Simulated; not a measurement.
Reaction (ligand exchange at the Si–S bond): `O[SiH2]S[SiH2][SiH3]` + `O=CO` → `O=CO[SiH2][SiH3]` + `O[SiH2]S`

Calculated with an electronic-structure code (gas phase, PBE0-D4/def2-TZVP geometries, no zero-point term in ΔE). CCSD(T)/CBS adds triple-zeta CCSD(T) − MP2 to the extrapolated MP2 energy (def2 sets, frozen cores). This one scheme is used for every species. Functionals use def2-TZVPP. B3LYP here is the variant with VWN-RPA as its local correlation; programs differ in this. Each species was taken in one conformer, which may not be the lowest.

**Question.** Is it downhill or uphill in electronic energy at CCSD(T)/CBS, and by how much? (Best estimate.)

**Answer.** Computed: Downhill: ΔE = -15.4 kJ/mol.

**Question.** What do these levels give: PBE0-D4, ωB97X-V, ωB97M-V, B2PLYP, PBE, r2SCAN, PBE0, B3LYP, SCS-MP2/def2-TZVPP, CCSD(T)/def2-TZVPP, MP2/CBS(def2), CCSD/CBS(def2)? (An estimate is asked.)

**Answer.** The program gave: PBE0-D4 -3.3, ωB97X-V -17.3, ωB97M-V -16.3, B2PLYP -21.0, PBE -6.0, r2SCAN -13.4, PBE0 -7.2, B3LYP -22.8, SCS-MP2/def2-TZVPP -20.1, CCSD(T)/def2-TZVPP -18.3, MP2/CBS(def2) -10.7, CCSD/CBS(def2) -18.2 kJ/mol.

Largest T1 diagnostic among the species: 0.016.

The D4 term adds +6.5 kJ/mol with B3LYP and +3.8 kJ/mol with PBE0; it sums over pairs of atoms, weighted by their polarisabilities, and B3LYP, whose exchange is more repulsive, gets the larger term. In def2-TZVPP, CCSD(T) changes the Hartree–Fock value by +14.1 kJ/mol (the triples alone add +2.8 kJ/mol) and MP2 changes it by +18.8 kJ/mol.

Wall-clock times of runs on species here (5 to 13 atoms): PBE0-D4/def2-TZVPP single point (4 runs), 1.6 to 6.5 s each; B97M-V/def2-TZVPP single point (3 runs), 3.7 to 12 s each; PBE0-D4/def2-TZVP relaxation (4 runs), 11 to 79 s each; PBE0-D4/def2-TZVP vibrational analysis (3 runs), 51 s to 2.7 min each. They ran on 2 to 4 threads of various AMD EPYC and Arm Neoverse processors. The hosts were shared, and the program was a development build.
